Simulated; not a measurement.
## Nudged elastic band run: BCl$_{2}$H$_{4}$N

The input (input.yaml):

```yaml
crystal:
  periodic: [false, false, false]
  atoms:
    - { symbol: B, position_ang: [0.088999, -0.59994, 0.288393] }
    - { symbol: "N", position_ang: [0.099621, -0.661988, 1.668562] }
    - { symbol: H, position_ang: [-0.727125, -0.828592, 2.203835] }
    - { symbol: H, position_ang: [0.934708, -0.544066, 2.203817] }
    - { symbol: Cl, position_ang: [1.592255, -0.302155, -0.607683] }
    - { symbol: Cl, position_ang: [-1.427808, -0.819013, -0.607674] }
    - { symbol: H, position_ang: [-0.735163, 3.162109, 0.42622] }
    - { symbol: H, position_ang: [-0.615888, 3.047446, 1.15493] }
basis:
  gaussian: { orbitals: def2-SVP }
hamiltonian:
  xc: hf
neb:
  order_check: false
  images: 9
  f_tol: 0.03
  max_iterations: 60
  initial_path: linear
  final_atoms:
    - { symbol: B, position_ang: [-0.03220105, 0.47875809, 0.07080478] }
    - { symbol: "N", position_ang: [-0.14584241, 0.29310271, 1.68562531] }
    - { symbol: H, position_ang: [-0.31524115, -0.67657666, 1.91028361] }
    - { symbol: H, position_ang: [0.71104914, 0.57735001, 2.13616808] }
    - { symbol: Cl, position_ang: [1.41116494, -0.57942439, -0.41130344] }
    - { symbol: Cl, position_ang: [-1.6613698, -0.12463104, -0.57504402] }
    - { symbol: H, position_ang: [0.15147027, 1.64432488, -0.13901212] }
    - { symbol: H, position_ang: [-0.90943092, 0.8408974, 2.05287779] }
```

Run as:

```bash
$ dft run input.yaml --threads 1 --pin off --max-ram 2048MiB --backend cpu --events-out ev --progress --plain --runs-dir out
```

Output, in part (warnings, iteration lines, the closing report on the highest movable image, with atoms numbered from 0):

```
NEB end point (image 0): max|allowed force component| = 1.697e-2 eV/Å (the criterion of neb.relax_end_points is 1.000e-2)
NEB end point (image 10): max|allowed force component| = 1.215e-2 eV/Å (the criterion of neb.relax_end_points is 1.000e-2)
NEB iter   1: max|band force component| = 1.153e1 eV/Å  barrier→ = 7.1561 eV  barrier← = 7.1974 eV  Δτ_max = 0.2000 Å  (417 SCF iters)
NEB iter   2: max|band force component| = 4.532e0 eV/Å  barrier→ = 4.5865 eV  barrier← = 4.6278 eV  Δτ_max = 0.2000 Å  (284 SCF iters)
NEB iter   3: max|band force component| = 9.226e0 eV/Å  barrier→ = 3.3759 eV  barrier← = 3.4171 eV  Δτ_max = 0.1005 Å  (285 SCF iters)
NEB iter   4: max|band force component| = 3.613e0 eV/Å  barrier→ = 3.0271 eV  barrier← = 3.0683 eV  Δτ_max = 0.2000 Å  (292 SCF iters)
NEB iter   5: max|band force component| = 4.111e0 eV/Å  barrier→ = 2.2354 eV  barrier← = 2.2767 eV  Δτ_max = 0.1008 Å  (289 SCF iters)
NEB iter   6: max|band force component| = 1.240e0 eV/Å  barrier→ = 2.0695 eV  barrier← = 2.1107 eV  Δτ_max = 0.2000 Å  (289 SCF iters)
NEB iter   7: max|band force component| = 1.365e0 eV/Å  barrier→ = 2.2826 eV  barrier← = 2.3238 eV  Δτ_max = 0.1007 Å  (274 SCF iters)
NEB iter   8: max|band force component| = 1.452e0 eV/Å  barrier→ = 2.5631 eV  barrier← = 2.6043 eV  Δτ_max = 0.0496 Å  (285 SCF iters)
NEB iter   9: max|band force component| = 1.088e0 eV/Å  barrier→ = 2.4870 eV  barrier← = 2.5283 eV  Δτ_max = 0.1002 Å  (288 SCF iters)
NEB iter  10: max|band force component| = 7.798e-1 eV/Å  barrier→ = 2.4196 eV  barrier← = 2.4608 eV  Δτ_max = 0.0999 Å  (278 SCF iters)
NEB iter  11: max|band force component| = 9.996e-1 eV/Å  barrier→ = 2.1443 eV  barrier← = 2.1856 eV  Δτ_max = 0.0497 Å  (277 SCF iters)
NEB iter  12: max|band force component| = 6.331e-1 eV/Å  barrier→ = 1.9711 eV  barrier← = 2.0124 eV  Δτ_max = 0.0497 Å  (278 SCF iters)
NEB iter  13: max|band force component| = 1.765e0 eV/Å  barrier→ = 1.9403 eV  barrier← = 1.9816 eV  CI = image 5  Δτ_max = 0.0992 Å  (272 SCF iters)
NEB iter  14: max|band force component| = 1.561e0 eV/Å  barrier→ = 2.1870 eV  barrier← = 2.2283 eV  CI = image 5  Δτ_max = 0.1964 Å  (265 SCF iters)
NEB iter  15: max|band force component| = 5.065e0 eV/Å  barrier→ = 3.2293 eV  barrier← = 3.2705 eV  CI = image 5  Δτ_max = 0.0994 Å  (291 SCF iters)
NEB iter  16: max|band force component| = 4.007e0 eV/Å  barrier→ = 2.9332 eV  barrier← = 2.9744 eV  CI = image 5  Δτ_max = 0.1657 Å  (278 SCF iters)
NEB iter  17: max|band force component| = 8.415e-1 eV/Å  barrier→ = 2.4717 eV  barrier← = 2.5130 eV  CI = image 5  Δτ_max = 0.1009 Å  (283 SCF iters)
NEB iter  18: max|band force component| = 3.940e-1 eV/Å  barrier→ = 2.4592 eV  barrier← = 2.5004 eV  CI = image 5  Δτ_max = 0.0207 Å  (279 SCF iters)
NEB iter  19: max|band force component| = 1.282e-1 eV/Å  barrier→ = 2.4563 eV  barrier← = 2.4976 eV  CI = image 5  Δτ_max = 0.0834 Å  (248 SCF iters)
NEB iter  20: max|band force component| = 1.865e-1 eV/Å  barrier→ = 2.4543 eV  barrier← = 2.4956 eV  CI = image 5  Δτ_max = 0.0419 Å  (275 SCF iters)
NEB iter  21: max|band force component| = 5.483e-2 eV/Å  barrier→ = 2.4537 eV  barrier← = 2.4949 eV  CI = image 5  Δτ_max = 0.0835 Å  (261 SCF iters)
NEB iter  22: max|band force component| = 1.377e-1 eV/Å  barrier→ = 2.4534 eV  barrier← = 2.4946 eV  CI = image 5  Δτ_max = 0.0419 Å  (258 SCF iters)
NEB iter  23: max|band force component| = 8.529e-2 eV/Å  barrier→ = 2.4532 eV  barrier← = 2.4945 eV  CI = image 5  Δτ_max = 0.0115 Å  (239 SCF iters)
NEB iter  24: max|band force component| = 5.484e-2 eV/Å  barrier→ = 2.4532 eV  barrier← = 2.4944 eV  CI = image 5  Δτ_max = 0.0027 Å  (216 SCF iters)
NEB iter  25: max|band force component| = 2.325e-2 eV/Å  barrier→ = 2.4532 eV  barrier← = 2.4944 eV  CI = image 5  Δτ_max = 0.0000 Å  (519 SCF iters)
Total energy: -27214.97974014 eV, -1000.1320584745 hartree
Atom 0 at    -0.142192     0.286243     0.246938 Å, force     0.004187    -0.003318    -0.002285 eV/Å
Atom 1 at     0.017891     0.100445     1.769236 Å, force    -0.000118     0.009300    -0.005265 eV/Å
Atom 2 at    -0.688004    -0.443585     2.230143 Å, force     0.001090    -0.003621     0.002044 eV/Å
Atom 3 at     0.942639    -0.106194     2.099155 Å, force    -0.000066    -0.004001     0.003985 eV/Å
Atom 4 at     1.405859     0.147111    -0.684145 Å, force    -0.003742     0.000627     0.001843 eV/Å
Atom 5 at    -1.630986    -0.481914    -0.442286 Å, force    -0.000617     0.000084     0.000062 eV/Å
Atom 6 at    -0.418563     1.638242     0.292301 Å, force     0.000113     0.002240     0.001614 eV/Å
Atom 7 at    -0.277044     1.313454     1.219058 Å, force    -0.000848    -0.001313    -0.001996 eV/Å
Dipole moment:     0.033138     0.138594     0.779555 e Å
```

The run converged. Neighbouring images differ by up to 1.5 eV, so the band resolves the path poorly. Another band between the same ends (9 images) ends at a top of the same energy, where a vibrational analysis finds 1 clearly imaginary mode. The orbitals stay closed-shell, which can raise the energy where a bond breaks towards radicals; this wasn't checked here.

Final band (atoms are numbered from 1 in the order of the input):

```tsv
image	path coordinate (Å)	energy (kcal/mol)	H7–H8 (Å)	B1–H7 (Å)	N2–H8 (Å)
0	0.00	0.0	0.75	3.85	3.81
1	0.58	0.1	0.75	3.41	3.33
2	1.16	1.1	0.74	2.96	2.87
3	1.74	5.7	0.74	2.47	2.43
4	2.33	25.3	0.75	1.90	1.92
5	2.91	56.6	0.99	1.38	1.36
6	3.41	21.9	1.53	1.23	1.03
7	3.91	2.8	2.12	1.20	1.00
8	4.41	0.7	2.38	1.20	1.01
9	4.91	-0.3	2.46	1.20	1.01
10	5.41	-1.0	2.56	1.20	1.01
```

Time of the run: 4.1 min on 1 thread of Arm Neoverse V2, on a shared host, peak memory 0.15 GiB.
